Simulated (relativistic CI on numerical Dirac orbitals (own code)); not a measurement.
**Calculated levels, Rf65+**

Calculated at this level of theory: Dirac-Coulomb-Breit CI, orbitals from a KLI potential per configuration, a model potential for QED, unscaled Slater integrals (own radial code, finite nucleus).

Configurations in the expansion (outside the closed core [Ar] 3d10): 4s2.4p6.4d3, 4s2.4p6.4d2.4f, 4s2.4p5.4d4, 4s2.4p5.4d3.4f, 4s.4p6.4d4, 4s.4p6.4d3.4f, 4s2.4p6.4d.4f.5s, 4s2.4p6.4d2.5s, 4s2.4p6.4d2.5p, 4s2.4p5.4d3.5s, 4s2.4p6.4d2.5f, 4p6.4d4.4f, 4s2.4p6.4d.5s.5p, 4s.4p6.4d2.4f.5s, 4s2.4p6.4d2.6s, 4s2.4p6.4d2.6p, 4s2.4p6.4d2.6f, 4s2.4p6.4d2.7p, 4s2.4p6.4d.4f2, 4s2.4p6.4f3, 4s2.4p5.4d.4f3, 4s.4p6.4d.4f3, 4s2.4p6.4f2.5s, 4p6.4d5, 4p5.4d6, 4p5.4d5.4f, 4s2.4p6.4d.5s2, 4s2.4p6.4f.5s2, 4s2.4p5.4d.4f.5s2, 4s.4p6.4d.4f.5s2. Double excitations out of closed p, d and f shells are left out; levels of such configurations are missing from the list, as are those of other unlisted configurations, and high levels can miss mixing partners. These lack a partner that the ground configuration has and come out too high: 4s2.4p6.4d2.5p, 4s2.4p5.4d3.5s, 4s2.4p6.4d2.5f, 4s2.4p6.4d2.6s, 4s2.4p6.4d2.6p.

The lowest level is 4s2.4p6.4d3 2D_3/2, with 43 % of that term; Hund's rules for 4s2.4p6.4d3 give 4F with J = 3/2, of which the calculation keeps J, while another term leads.

| No. | Configuration | Term | J | E (10³ cm⁻¹) | % | Next component (%) | Lifetime (s) | jj configuration (%) |
| --- | --- | --- | --- | --- | --- | --- | --- | --- |
| 1 | 4s2.4p6.4d3 | 2D | 3/2 | 0.0 | 43 | 38 4F |  | 4d3/2^3 (99) |
| 2 | 4s2.4p6.4d3 | 4F | 5/2 | 840.2 | 77 | 20 2D | 8.02e-08 | 4d3/2^2 4d5/2 (99) |
| 3 | 4s2.4p6.4d3 | 4P | 3/2 | 868.5 | 38 | 35 4F | 1.03e-07 | 4d3/2^2 4d5/2 (99) |
| 4 | 4s2.4p6.4d3 | 2H | 9/2 | 893.9 | 50 | 40 2G |  | 4d3/2^2 4d5/2 (99) |
| 5 | 4s2.4p6.4d3 | 2G | 7/2 | 898.0 | 50 | 25 2F | 4.80e-05 | 4d3/2^2 4d5/2 (99) |
| 6 | 4s2.4p6.4d3 | 4P | 1/2 | 899.0 | 55 | 44 2P | 2.79e-07 | 4d3/2^2 4d5/2 (99) |
| 7 | 4s2.4p6.4d3 | 2D | 5/2 | 1028.6 | 52 | 25 2F | 1.27e-06 | 4d3/2^2 4d5/2 (99) |
| 8 | 4s2.4p6.4d3 | 4F | 7/2 | 1726.7 | 73 | 24 2G | 4.82e-08 | 4d3/2 4d5/2^2 (99) |
| 9 | 4s2.4p6.4d3 | 4F | 9/2 | 1755.6 | 47 | 39 2H | 8.12e-08 | 4d3/2 4d5/2^2 (99) |
| 10 | 4s2.4p6.4d3 | 4P | 3/2 | 1779.2 | 40 | 36 2D | 4.50e-08 | 4d3/2 4d5/2^2 (99) |
| 11 | 4s2.4p6.4d3 | 4P | 5/2 | 1795.0 | 49 | 30 2D | 7.57e-08 | 4d3/2 4d5/2^2 (99) |
| 12 | 4s2.4p6.4d3 | 2P | 1/2 | 1796.3 | 55 | 44 4P | 6.56e-08 | 4d3/2 4d5/2^2 (99) |
| 13 | 4s2.4p6.4d3 | 2H | 11/2 | 1804.6 | 99 | 1 4s2.4p5.4d3.4f 2H | 2.17e-07 | 4d3/2 4d5/2^2 (99) |
| 14 | 4s2.4p6.4d3 | 2F | 7/2 | 1849.6 | 73 | 25 2G | 1.71e-07 | 4d3/2 4d5/2^2 (99) |
| 15 | 4s2.4p6.4d3 | 2F | 5/2 | 1853.0 | 46 | 41 2D | 1.31e-07 | 4d3/2 4d5/2^2 (99) |
| 16 | 4s2.4p6.4d3 | 2D | 3/2 | 1964.4 | 85 | 11 2P | 1.04e-07 | 4d3/2 4d5/2^2 (99) |
| 17 | 4s2.4p5.4d4 | 2P° | 3/2 | 2283.7 | 20 | 19 4P° | 3.12e-11 | 4p3/2^3 4d3/2^4 (98) |
| 18 | 4s2.4p6.4d3 | 2G | 9/2 | 2643.7 | 46 | 43 4F | 4.33e-08 | 4d5/2^3 (99) |
| 19 | 4s2.4p6.4d3 | 2P | 3/2 | 2713.8 | 46 | 35 2D | 4.20e-08 | 4d5/2^3 (99) |
| 20 | 4s2.4p6.4d3 | 2D | 5/2 | 2767.6 | 56 | 20 2F | 3.86e-08 | 4d5/2^3 (99) |
| 21 | 4s2.4p5.4d4 | 4D° | 5/2 | 3080.0 | 29 | 21 6D° | 3.39e-11 | 4p3/2^3 4d3/2^3 4d5/2 (98) |
| 22 | 4s2.4p5.4d4 | 4P° | 1/2 | 3128.5 | 27 | 25 2P° | 1.90e-11 | 4p3/2^3 4d3/2^3 4d5/2 (99) |
| 23 | 4s2.4p5.4d4 | 2D° | 3/2 | 3136.0 | 26 | 22 4F° | 3.82e-11 | 4p3/2^3 4d3/2^3 4d5/2 (99) |
| 24 | 4s2.4p5.4d4 | 2F° | 7/2 | 3136.8 | 25 | 23 4D° | 3.91e-11 | 4p3/2^3 4d3/2^3 4d5/2 (98) |
| 25 | 4s2.4p5.4d4 | 4F° | 9/2 | 3138.9 | 27 | 22 2G° | 4.08e-11 | 4p3/2^3 4d3/2^3 4d5/2 (98) |
| 26 | 4s2.4p5.4d4 | 2H° | 11/2 | 3166.8 | 31 | 29 4G° | 7.45e-11 | 4p3/2^3 4d3/2^3 4d5/2 (99) |
| 27 | 4s2.4p5.4d4 | 2G° | 7/2 | 3181.8 | 21 | 21 2F° | 2.48e-11 | 4p3/2^3 4d3/2^3 4d5/2 (98) |
| 28 | 4s2.4p5.4d4 | 2F° | 5/2 | 3208.3 | 24 | 22 2D° | 2.19e-11 | 4p3/2^3 4d3/2^3 4d5/2 (97) |
| 29 | 4s2.4p5.4d4 | 4D° | 3/2 | 3238.6 | 21 | 17 4P° | 2.35e-11 | 4p3/2^3 4d3/2^3 4d5/2 (97) |
| 30 | 4s2.4p5.4d4 | 4D° | 5/2 | 3250.9 | 22 | 18 2D° | 1.37e-11 | 4p3/2^3 4d3/2^3 4d5/2 (96) |
| 31 | 4s2.4p5.4d4 | 2G° | 9/2 | 3269.0 | 32 | 20 4F° | 6.58e-11 | 4p3/2^3 4d3/2^3 4d5/2 (99) |
| 32 | 4s2.4p5.4d4 | 2F° | 7/2 | 3287.8 | 25 | 23 4F° | 4.30e-11 | 4p3/2^3 4d3/2^3 4d5/2 (98) |
| 33 | 4s2.4p5.4d4 | 2F° | 5/2 | 3291.8 | 26 | 19 4G° | 1.96e-12 | 4p3/2^3 4d3/2^3 4d5/2 (71) |
| 34 | 4s2.4p5.4d4 | 2D° | 3/2 | 3338.4 | 27 | 20 4F° | 1.37e-12 | 4p3/2^3 4d3/2^3 4d5/2 (64) |
| 35 | 4s2.4p5.4d4 | 4D° | 1/2 | 3345.6 | 24 | 22 2P° | 9.08e-13 | 4p3/2^3 4d3/2^3 4d5/2 (64) |
| 36 | 4s2.4p6.4d2.4f | 4H° | 7/2 | 3457.0 | 44 | 40 2G° | 1.73e-10 | 4d3/2^2 4f5/2 (98) |
| 37 | 4s2.4p6.4d2.4f | 4I° | 9/2 | 3466.4 | 56 | 33 2H° | 1.38e-10 | 4d3/2^2 4f5/2 (99) |
| 38 | 4s2.4p6.4d2.4f | 2P° | 1/2 | 3623.5 | 30 | 17 4s2.4p5.4d4 4D° | 2.97e-13 | 4d3/2^2 4f5/2 (63) |
| 39 | 4s2.4p6.4d2.4f | 2F° | 5/2 | 3639.8 | 42 | 29 4G° | 1.39e-10 | 4d3/2^2 4f5/2 (98) |
| 40 | 4s2.4p6.4d2.4f | 2F° | 7/2 | 3791.1 | 23 | 18 4G° | 5.30e-12 | 4d3/2^2 4f7/2 (84) |
| 41 | 4s2.4p6.4d2.4f | 4F° | 5/2 | 3813.2 | 21 | 19 4D° | 3.10e-12 | 4d3/2^2 4f7/2 (81) |
| 42 | 4s2.4p6.4d2.4f | 4I° | 11/2 | 3821.9 | 27 | 24 2H° | 6.67e-12 | 4d3/2^2 4f7/2 (86) |
| 43 | 4s2.4p6.4d2.4f | 4P° | 3/2 | 3823.9 | 21 | 20 4D° | 1.59e-12 | 4d3/2^2 4f7/2 (76) |
| 44 | 4s2.4p6.4d2.4f | 4H° | 9/2 | 3826.8 | 28 | 23 2G° | 6.50e-12 | 4d3/2^2 4f7/2 (85) |
| 45 | 4s2.4p6.4d2.4f | 2D° | 3/2 | 3866.3 | 26 | 15 4F° | 1.39e-13 | 4d3/2^2 4f5/2 (62) |

Energies count from the lowest computed level; ° marks odd parity; lifetimes are radiative, by E1, M1, E2, M2, E3 decay to levels of this space only; some are left blank where a channel outside the calculation adds to the decay or the decay crosses a small, uncertain gap. Filled j subshells are mostly left out of the jj labels.

The mean weight of the leading LS term, summed over parents, in these 45 levels is 40 %, and that of the leading jj configuration (from the same eigenvectors) 93 %, so jj coupling describes them better and the LS labels are nominal.

At this charge energies of transitions that change n are usually good to better than 1 %, and those within a shell (Δn = 0) to a few per cent.

LS names give the leading component of a level, which can be under half, so a name can repeat, a term be missing and a line seem to break the LS rules.

Time and hardware: the run behind this took 13 s of wall time on one thread of Arm Neoverse V2. The host was shared with other jobs.
